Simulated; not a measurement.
Results of a calculation; reference values are marked as such.
Ionisation of neutral actinium, [Rn] 6d1 7s2, to Ac+, [Rn] 7s2, under several functionals. Dirac Kohn-Sham, spin-unpolarised, spherical densities, point nucleus; open shells fill j = l - 1/2 first; a radial shooting solver on a logarithmic mesh with Libxc functionals.

| functional | E(Ac) (hartree) | Exc (hartree) | IE (eV) | -e(HOMO) (eV) | <r> HOMO (bohr) | IE error (eV) |
|---|---|---|---|---|---|---|
| BP86 | -25788.7741 | -453.2704 | 5.468 | 2.525 | 3.459 | +0.087 |
| OLYP | -25794.5542 | -459.2668 | 5.095 | 2.169 | 3.455 | -0.285 |
| RPBE | -25786.7624 | -451.2389 | 5.281 | 2.366 | 3.476 | -0.099 |
| BLYP | -25787.3325 | -451.8097 | 5.156 | 2.223 | 3.488 | -0.224 |
| XLYP | -25788.6034 | -453.0915 | 5.172 | 2.241 | 3.493 | -0.209 |
| PBEsol | -25779.6016 | -444.0156 | 5.365 | 2.426 | 3.456 | -0.016 |

NIST Atomic Spectra Database: 5.380 eV (measured). Closest: PBEsol. The Delta-SCF values span 0.37 eV, the total energies 14.95 hartree. The highest occupied level is 6d3/2. Spin polarisation and multiplet splitting are left out, so open shells lie too high by an amount that depends on their filling.

Beside tabulated values, note that spin-unpolarised runs miss the spin-polarisation part of the exchange energy of open shells.

Run times: 12 timed runs behind this needed 0.19 to 0.21 s of wall time each (median 0.2 s), on one thread (processor not recorded).
